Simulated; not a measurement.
The bohrium ion Bh2+, 105 electrons, occupied as [Hg] 5f14 6p5.75 6d4 7s1.25 (fractional occupations, a model configuration).

Method: scalar-relativistic Kohn-Sham, PBE, spin-polarised, spherical densities, finite nucleus; open shells are filled with parallel spins first (spin-orbit coupling, left out, can overturn this in heavy ions); Fermi nuclear charge, rms radius 5.97 fm (estimated from 0.836 A^(1/3) + 0.57 fm); computed with a radial shooting solver on a logarithmic mesh with Libxc functionals.

Energy parts (eV):
total: -1128689.49
kinetic: 1439520.47
electron-nucleus: -2957380.51
Hartree: 406169.08
exchange-correlation: -16998.54

Orbitals (lengths in bohr, moments of r in powers of bohr; r(max) is where P^2 peaks; r(90%) holds 90 % of the orbital's charge):
| orbital | occ. | eigenvalue (eV) | r(90%) | r(max) | <r> |
|---|---|---|---|---|---|
| 1s up | 1 | -169884.0 | 0.0202 | 0.005940 | 0.01069 |
| 1s down | 1 | -169884.0 | 0.0202 | 0.005940 | 0.01069 |
| 2s up | 1 | -33836.72 | 0.0707 | 0.03748 | 0.04483 |
| 2s down | 1 | -33836.60 | 0.0707 | 0.03748 | 0.04483 |
| 2p up | 3 | -26230.71 | 0.0725 | 0.03389 | 0.04412 |
| 2p down | 3 | -26230.59 | 0.0725 | 0.03389 | 0.04412 |
| 3s up | 1 | -8959.741 | 0.172 | 0.1077 | 0.1165 |
| 3s down | 1 | -8959.694 | 0.172 | 0.1077 | 0.1165 |
| 3p up | 3 | -6915.033 | 0.187 | 0.1147 | 0.1247 |
| 3p down | 3 | -6914.984 | 0.187 | 0.1147 | 0.1247 |
| 3d up | 5 | -5548.215 | 0.177 | 0.09467 | 0.1146 |
| 3d down | 5 | -5548.130 | 0.177 | 0.09467 | 0.1146 |
| 4s up | 1 | -2500.285 | 0.356 | 0.2386 | 0.2489 |
| 4s down | 1 | -2500.177 | 0.356 | 0.2386 | 0.2489 |
| 4p up | 3 | -1837.144 | 0.397 | 0.2632 | 0.2757 |
| 4p down | 3 | -1837.044 | 0.397 | 0.2632 | 0.2757 |
| 4d up | 5 | -1316.333 | 0.419 | 0.2657 | 0.2847 |
| 4d down | 5 | -1316.215 | 0.419 | 0.2657 | 0.2846 |
| 4f up | 7 | -814.2974 | 0.415 | 0.2251 | 0.2720 |
| 4f down | 7 | -814.1863 | 0.415 | 0.2251 | 0.2720 |
| 5s up | 1 | -627.7553 | 0.698 | 0.4790 | 0.4966 |
| 5s down | 1 | -627.5018 | 0.699 | 0.4790 | 0.4966 |
| 5p up | 3 | -410.4492 | 0.807 | 0.5430 | 0.5696 |
| 5p down | 3 | -410.2310 | 0.807 | 0.5431 | 0.5696 |
| 5d up | 5 | -225.5510 | 0.938 | 0.6002 | 0.6491 |
| 5d down | 5 | -225.3215 | 0.937 | 0.6002 | 0.6487 |
| 6s up | 1 | -117.7161 | 1.49 | 0.9758 | 1.053 |
| 6s down | 1 | -116.4807 | 1.48 | 0.9729 | 1.047 |
| 6p up | 3 | -64.0935 | 1.90 | 1.190 | 1.326 |
| 6p down | 2.75 | -61.7917 | 1.88 | 1.180 | 1.312 |
| 5f up | 7 | -56.2498 | 1.28 | 0.6860 | 0.8313 |
| 5f down | 7 | -55.6405 | 1.26 | 0.6853 | 0.8240 |
| 7s up | 1 | -24.1848 | 3.60 | 2.277 | 2.525 |
| 6d up | 4 | -23.3822 | 2.89 | 1.614 | 1.939 |
| 7s down | 0.25 | -21.3793 | 3.73 | 2.309 | 2.599 |
| 6d down | 0 | -20.2372 | 2.96 | 1.595 | 1.961 |

The highest occupied level is 7s down at -21.379 eV. The electron density at the nucleus is 2.567e+07 e/bohr^3 (large components only). Summed over all electrons, <r^2> = 61.78 bohr^2, which gives a Langevin (diamagnetic) susceptibility term of -48.9 x 10^-6 cm^3/mol. Spin moment in Bohr magnetons: 5.

Run time: the run behind this needed 0.36 s on one thread (processor not recorded).
